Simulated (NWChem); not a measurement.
System: C2HCl2 cation

Here is an NWChem input.

```
start job
memory heap 200 mb stack 900 mb global 1100 mb
charge 1
geometry units angstroms noautosym nocenter noautoz
  Cl    -0.260444    -2.080120     0.000000
  C      0.242298    -0.602786     0.000000
  C      0.678684     0.621104     0.000000
  Cl    -0.324744     1.980280     0.000000
  H      1.778086     0.755737     0.000000
end
basis spherical
  Cl library def2-svp
  C library def2-svp
  H library def2-svp
end
dft
  xc b3lyp
  iterations 150
end
property
  efieldgrad
end
task dft property
```

Parts of the log:

```
             Northwest Computational Chemistry Package (NWChem) 7.3.0
             --------------------------------------------------------

                             Geometry "geometry" -> ""
                             -------------------------

 Output coordinates in angstroms (scale by  1.889725989 to convert to a.u.)

  No.       Tag          Charge          X              Y              Z
 ---- ---------------- ---------- -------------- -------------- --------------
    1 Cl                  17.0000    -0.26044400    -2.08012000     0.00000000
    2 C                    6.0000     0.24229800    -0.60278600     0.00000000
    3 C                    6.0000     0.67868400     0.62110400     0.00000000
    4 Cl                  17.0000    -0.32474400     1.98028000     0.00000000
    5 H                    1.0000     1.77808600     0.75573700     0.00000000

 Effective nuclear repulsion energy (a.u.)     168.8299882139

                              NWChem Property Module
                              ----------------------

  itol2e modified to match energy
  convergence criterion.

                                 NWChem DFT Module
                                 -----------------

 Summary of "ao basis" -> "ao basis" (spherical)
 ------------------------------------------------------------------------------
       Tag                 Description            Shells   Functions and Types
 ---------------- ------------------------------  ------  ---------------------
 Cl                         def2-svp                 8       18   4s3p1d
 C                          def2-svp                 6       14   3s2p1d
 H                          def2-svp                 3        5   2s1p

  itol2e modified to match energy
  convergence criterion.

            General Information
            -------------------
          SCF calculation type: DFT
          Wavefunction type:  closed shell.
          No. of atoms     :     5
          No. of electrons :    46
           Alpha electrons :    23
            Beta electrons :    23
          Charge           :     1
          Spin multiplicity:     1
          Use of symmetry is: off; symmetry adaption is: off
          Maximum number of iterations: 150
          AO basis - number of functions:    69
                     number of shells:    31
          Convergence on energy requested:  1.00D-07
          Convergence on density requested:  1.00D-05
          Convergence on gradient requested:  5.00D-04

              XC Information
              --------------
                         B3LYP Method XC Potential
                     Hartree-Fock (Exact) Exchange  0.200
                        Slater Exchange Functional  0.800 local
                    Becke 1988 Exchange Functional  0.720 non-local
              Lee-Yang-Parr Correlation Functional  0.810
                  VWN I RPA Correlation Functional  0.190 local

             Grid Information
             ----------------
          Grid used for XC integration:  fine
          Radial quadrature: Mura-Knowles
          Angular quadrature: Lebedev.
          Tag              B.-S. Rad. Rad. Pts. Rad. Cut. Ang. Pts.
          ---              ---------- --------- --------- ---------
          Cl                  1.00      123          10.0       770
          C                   0.70       70           8.0       590
          H                   0.35       60          10.0       590
          Grid pruning is: on
          Number of quadrature shells:   446
          Spatial weights used:  Erf1

      Superposition of Atomic Density Guess
      -------------------------------------

 Sum of atomic energies:        -994.39593847

 Renormalizing density from      47.00 to     46

      Non-variational initial energy
      ------------------------------

 Total energy =    -982.602122
 1-e energy   =   -1670.835724
 2-e energy   =     519.403613
 HOMO         =      -0.553346
 LUMO         =      -0.406754

[...]

          -----------------------
          Electric field gradient
          -----------------------

 1 a.u. = 0.324123 10**(16) esu/cm**3  ( or statvolts/cm**2 ) = 0.97174 10**(22) v/m**2

 ------------------------------------------------------------
   Atom      X         Y         Z
 ------------------------------------------------------------
    1 Cl  -0.49217  -3.93086   0.00000
 ------------------------------------------------------------

 Electric field gradient in molecular frame (a.u.)
         XX             YY             ZZ             XY             XZ             YZ
 ------------------------------------------------------------------------------------------
       -0.313495      -2.799209       3.112705      -0.987064      -0.000000       0.000000

 Principal components (a.u.) and orientation
 of principal axis w.r.t. absolute frame                      Asymmetry parameter eta
 --------------------------------------------------------------------------------------
       -3.143484       3.112705       0.030780                       0.980417

        0.329330      -0.000000       0.944215
        0.944215       0.000000      -0.329330
       -0.000000       1.000000       0.000000

 ------------------------------------------------------------
   Atom      X         Y         Z
 ------------------------------------------------------------
    2 C    0.45788  -1.13910   0.00000
 ------------------------------------------------------------

 Electric field gradient in molecular frame (a.u.)
         XX             YY             ZZ             XY             XZ             YZ
 ------------------------------------------------------------------------------------------
       -0.805229       0.161158       0.644071       0.353043      -0.000000       0.000000

 Principal components (a.u.) and orientation
 of principal axis w.r.t. absolute frame                      Asymmetry parameter eta
 --------------------------------------------------------------------------------------
       -0.920463       0.644071       0.276392                       0.399451

        0.950642      -0.000000       0.310291
       -0.310291       0.000000       0.950642
        0.000000       1.000000       0.000000

 ------------------------------------------------------------
   Atom      X         Y         Z
 ------------------------------------------------------------
    3 C    1.28253   1.17372   0.00000
 ------------------------------------------------------------

 Electric field gradient in molecular frame (a.u.)
         XX             YY             ZZ             XY             XZ             YZ
 ------------------------------------------------------------------------------------------
        0.135114      -0.055191      -0.079924       0.111330       0.000000       0.000000

 Principal components (a.u.) and orientation
 of principal axis w.r.t. absolute frame                      Asymmetry parameter eta
 --------------------------------------------------------------------------------------
        0.186414      -0.106491      -0.079924                       0.142517

        0.908217      -0.418499      -0.000000
        0.418499       0.908217       0.000000
        0.000000      -0.000000       1.000000

 ------------------------------------------------------------
   Atom      X         Y         Z
 ------------------------------------------------------------
    4 Cl  -0.61368   3.74219   0.00000
 ------------------------------------------------------------

 Electric field gradient in molecular frame (a.u.)
         XX             YY             ZZ             XY             XZ             YZ
 ------------------------------------------------------------------------------------------
        0.418476      -2.371595       1.953118       3.316033       0.000000      -0.000000

 Principal components (a.u.) and orientation
 of principal axis w.r.t. absolute frame                      Asymmetry parameter eta
 --------------------------------------------------------------------------------------
       -4.574086       2.620967       1.953118                       0.146007

       -0.553274       0.832999      -0.000000
        0.832999       0.553274      -0.000000
        0.000000       0.000000       1.000000

 ------------------------------------------------------------
   Atom      X         Y         Z
 ------------------------------------------------------------
    5 H    3.36010   1.42814   0.00000
 ------------------------------------------------------------

 Electric field gradient in molecular frame (a.u.)
         XX             YY             ZZ             XY             XZ             YZ
 ------------------------------------------------------------------------------------------
       -0.267680       0.118332       0.149347      -0.048016      -0.000000       0.000000

 Principal components (a.u.) and orientation
 of principal axis w.r.t. absolute frame                      Asymmetry parameter eta
 --------------------------------------------------------------------------------------
       -0.273563       0.149347       0.124216                       0.091868

        0.992578      -0.000000      -0.121614
        0.121614       0.000000       0.992578
        0.000000       1.000000      -0.000000
```

Level: B3LYP/def2-SVP. All runs use the structure optimised with PBE0/def2-SVP. NWChem prints the field gradient with the sign opposite to the second derivative of the potential.
